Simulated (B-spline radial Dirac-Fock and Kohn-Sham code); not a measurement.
## X-ray scattering factor of Eu⁵³⁺

System: europium as Eu⁵³⁺ in the configuration [He] 2s2 2p6.

Input of the calculation (task.json; shells as n, l, electrons):

```json
{"items": [{
  "Z": 63,
  "q": 53,
  "cfg": [[1, 0, 2], [2, 0, 2], [2, 1, 6]],
  "A": 153,
  "rrms": 5.1115,
  "do": ["scatter"],
  "s": [0.0, 0.08, 0.09, 0.11, 0.14, 0.17, 0.2, 0.25, 0.3, 0.36, 0.44, 0.54, 0.65, 0.79, 0.96, 1.16, 1.41, 1.72, 2.08, 2.53, 3.07, 3.73, 4.53],
  "pz": [0, 0.1, 0.2, 0.3, 0.4, 0.5, 0.6, 0.8, 1.0, 1.2, 1.4, 1.6, 1.8, 2.0, 2.5, 3.0, 4.0, 5.0, 7.0, 10.0, 15.0, 20.0, 30.0, 40.0, 60.0, 100.0],
  "hv_scatter": [2000, 10000, 17479.3, 20000, 30000, 50000, 200000, 500000]
}]}
```

Launch: `python xray_run.py task.json out`

Level of theory: Dirac-Fock orbitals of the configuration average with a finite nucleus; a radial B-spline solver. f₀ is the Fourier transform of the spherical electron density, S the Waller-Hartree incoherent function, and s = sin θ/λ. The electron scattering factor follows from the Mott-Bethe formula f_e = 0.023934 Å⁻¹·(Z − f₀)/s².

```tsv
s (Å⁻¹)	f₀	S	f_e (Å)
0	10.000	0.000	–
0.08	9.997	0.004	198.216
0.09	9.996	0.005	156.618
0.11	9.994	0.007	104.847
0.14	9.990	0.012	64.732
0.17	9.985	0.017	43.905
0.2	9.979	0.024	31.725
0.25	9.968	0.038	20.308
0.3	9.953	0.054	14.107
0.36	9.933	0.078	9.800
0.44	9.900	0.116	6.565
0.54	9.850	0.174	4.362
0.65	9.784	0.250	3.015
0.79	9.682	0.367	2.045
0.96	9.536	0.534	1.388
1.16	9.332	0.765	0.955
1.41	9.035	1.098	0.650
1.72	8.610	1.567	0.440
2.08	8.057	2.163	0.304
2.53	7.310	2.945	0.208
3.07	6.388	3.874	0.144
3.73	5.309	4.912	0.099
4.53	4.169	5.955	0.069
```

f₀ starts at the number of electrons, 10, and has fallen to half at s ≈ 3.95 Å⁻¹. The sum of ⟨r²⟩ over the electrons is 0.07057 bohr². For an ion f_e diverges as s goes to zero, because of the net charge.
